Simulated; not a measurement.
Cu(C2H4)Br (C₂H₄BrCu): single points at one geometry.

```yaml
crystal:
  periodic: [false, false, false]
  atoms:
    - {symbol: Cu, position_ang: [-0.005959, 0.007903, -1.223245]}
    - {symbol: C, position_ang: [-0.385793, 0.558890, 0.720293]}
    - {symbol: C, position_ang: [0.392405, -0.567665, 0.709263]}
    - {symbol: H, position_ang: [0.057022, 1.555776, 0.820195]}
    - {symbol: H, position_ang: [-1.474817, 0.497580, 0.820856]}
    - {symbol: H, position_ang: [-0.049471, -1.565790, 0.800578]}
    - {symbol: H, position_ang: [1.482362, -0.507589, 0.799960]}
    - {symbol: Br, position_ang: [-0.015748, 0.020905, -3.447880]}
basis:
  gaussian: {orbitals: def2-TZVP, initial_orbitals: start.molden}
hamiltonian: {xc: pbe}
correlation: {method: rpa, frozen_orbitals: {Br: 9, C: 1, Cu: 9, H: 0}}
scf: {omitted_lower_state_checks: [starts]}
```

The file start.molden holds the orbitals of an earlier run on this structure, at another level or in another basis.

```sh
$ dft run in.yaml --threads 4 --pin off --events-out ev --progress --plain --max-ram 3916MiB
```

Shortened log:

```
Functional definition: PBE
1385 factors; integrals over basis functions are off by at most 1.2e-3 eV
mean field evaluation 1: about -116808.8464 eV, gradient 1.2e1 eV
mean field evaluation 2: about -116809.0147 eV, gradient 3.1e-1 eV
mean field evaluation 4: about -116809.0113 eV, gradient 1.0e-3 eV
mean field -116809.01127520 eV, -4292.6519883719 hartree, gradient 3.0e-6 eV, S^2 0.000000; 0 other end points of the search recorded, 0 dependent functions left out
20 core orbitals not correlated: weight in the atoms' cores, before any rotation towards them, 1.000 or more for the frozen orbitals, at most 0.000 for the correlated occupied ones
reference -116720.56029209 eV, -4289.4014746970 hartree; 20, 20 occupied and 139, 139 virtual orbitals, 1385 factors
Total energy: -116761.67174212 eV, -4290.9122926193 hartree
Checks for a lower state left out: starts
```

Hardware: 4 threads of Arm Neoverse V1 on a shared host. Wall time 4.2 s.

As the first input, with `hamiltonian: {xc: {name: BLYP}, dispersion: d4}`, `output: {orbitals: {seedname: orbitals}}` and without the key `correlation` (abridged; 2.2 s):

```
Functional definition: BLYP
mean field -116831.29305005 eV, -4293.4708284947 hartree, gradient 1.4e-5 eV, S^2 0.000000
Total energy: -116831.63951490 eV, -4293.4835608432 hartree
Checks for a lower state left out: starts
```

First input, but with `hamiltonian: {xc: {name: r2SCAN0}, dispersion: d4}`, `output: {orbitals: {seedname: orbitals}}` and without the key `correlation` (abridged; 6 s):

```
Functional definition: r2SCAN0
mean field -116825.24852564 eV, -4293.2486963197 hartree, gradient 1.3e-5 eV, S^2 0.000000
Total energy: -116825.29431046 eV, -4293.2503788807 hartree
Checks for a lower state left out: starts
```

Geometry: PBE0-D4/def2-SVP.

Correlated methods freeze 20 core orbitals; core or outer-core shells of Br are correlated, in sets that lack core-valence functions.
